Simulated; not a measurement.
Reactions of `OC[SiH2]S`.

Gas-phase electronic energies from the program, PBE0-D4/def2-TZVP geometries. CCSD(T)/CBS adds triple-zeta CCSD(T) − MP2 to the extrapolated MP2 energy (def2 sets, frozen cores). This one scheme is used for every species. Functionals use def2-TZVPP. For Se outer-core shells are correlated without core-valence functions, which leaves a few kJ/mol of doubt a bond. Scalar relativity is left out up to krypton. One conformer a species, not always the lowest.

```json
{"reaction": "`OC[SiH2]S` + H₂O → `OC[SiH2]O` + H₂S", "CCSD(T)/CBS(def2) (kJ/mol)": "-24"}
{"reaction": "`OC[SiH2]S` + `OCS` → `SCO[SiH2]S` + CH₃OH", "CCSD(T)/CBS(def2) (kJ/mol)": "?"}
{"reaction": "`OC[SiH2]S` + `O[SiH3]` → `OC[SiH2]O[SiH3]` + H₂S", "CCSD(T)/CBS(def2) (kJ/mol)": "?"}
{"reaction": "`OC[SiH2]S` + `C=C[SiH2]CN` → `C=C[SiH2][SiH2]S` + `NCCO`", "CCSD(T)/CBS(def2) (kJ/mol)": "-15"}
{"reaction": "`OC[SiH2]S` + `N[SiH2]F` → `OCN[SiH2]F` + `[SiH3]S`", "CCSD(T)/CBS(def2) (kJ/mol)": "31"}
{"reaction": "`OC[SiH2]S` + `C[SeH]` → `C[Se][SiH2]S` + CH₃OH", "CCSD(T)/CBS(def2) (kJ/mol)": "-83"}
{"reaction": "`OC[SiH2]S` + `O[SiH2]O` → `OCO[SiH2]O` + `[SiH3]S`", "CCSD(T)/CBS(def2) (kJ/mol)": "36"}
{"reaction": "`OC[SiH2]S` + `C#CCCCC` → `C#C[SiH2]CO` + `CCCCS`", "CCSD(T)/CBS(def2) (kJ/mol)": "52"}
{"reaction": "`OC[SiH2]S` + `FC#CF` → `OC[SiH2]F` + `FC#CS`", "CCSD(T)/CBS(def2) (kJ/mol)": "?"}
{"reaction": "`OC[SiH2]S` + `BN[SiH2]C=C` → `C=C[SiH2]S` + `BN[SiH2]CO`", "CCSD(T)/CBS(def2) (kJ/mol)": "5"}
```

Q: Fill in the missing values. (Estimate.)

A: The calculation gave: `OC[SiH2]S` + `OCS` → `SCO[SiH2]S` + CH₃OH: -119.5 kJ/mol; `OC[SiH2]S` + `O[SiH3]` → `OC[SiH2]O[SiH3]` + H₂S: -52.4 kJ/mol; `OC[SiH2]S` + `FC#CF` → `OC[SiH2]F` + `FC#CS`: -186.9 kJ/mol.

Largest T1 diagnostic: 0.013, for `FC#CS`.

Wall times of runs on species here (3 to 16 atoms): PBE0-D4/def2-TZVPP single point (28 runs), 0.2 to 7.5 s each on 2 to 4 threads, plus one NVIDIA H100 GPU for one of the runs; CCSD(T)/def2-TZVPP single point (28 runs), 0.3 s to 18 min each on 2 to 4 threads, plus one NVIDIA H100 GPU for 2 of the runs. They ran on various AMD EPYC, Arm Neoverse and Intel Xeon processors (where recorded). Some hosts and some GPUs were shared, and the program was a development build.
